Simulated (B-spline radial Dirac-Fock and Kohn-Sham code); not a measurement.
Binding energies of Po⁵⁴⁺ at several levels of theory

System: the Po⁵⁴⁺ ion, 1s2 2s2 2p6 3s2 3p6 3d10 4s2.

The density-functional columns are spherical, spin-unpolarised Dirac-Kohn-Sham results without Breit or QED terms: −ε is minus the orbital energy of the initial state and ΔSCF the difference of two total energies. The reference in the last column comes from multi-electron Dirac-Fock with separately optimised hole states, Breit and Lamb-shift corrections added in first order. All numbers are from an atomic code on a B-spline grid, in eV; a selection of levels is shown. The Kohn-Sham columns are given as differences from the reference. For the 1s level of heavy atoms much of the gap between ΔSCF and the reference is the Breit and QED part, -536.0 eV here; for other levels the error of the functional can be larger.

| level | LDA −ε − DF | LDA ΔSCF − DF | Dirac-Fock |
| --- | --- | --- | --- |
| K (1s) | -180.3 | +527.4 | 96243.9 |
| L1 (2s) | -209.6 | -45.7 | 20015.9 |
| L2 (2p1/2) | -146.4 | +56.0 | 19332.2 |
| L3 (2p3/2) | -171.8 | +0.1 | 16891.9 |
| M1 (3s) | -122.3 | -53.5 | 7070.9 |
| M2 (3p1/2) | -96.1 | -23.1 | 6769.9 |
| M3 (3p3/2) | -95.3 | -28.5 | 6189.7 |
| M4 (3d3/2) | -71.5 | +5.3 | 5726.7 |
| M5 (3d5/2) | -74.0 | +0.8 | 5604.5 |
| N1 (4s) | -16.1 | +18.5 | 3449.8 |

For the outermost level NIST gives 3450 ± 5 eV (theoretical); the differences from it are LDA −ε -16.34, LDA ΔSCF +18.25, Dirac-Fock -0.22 eV.

Values without a named source are computed, but for edge energies of neutral atoms, which are taken from tables.
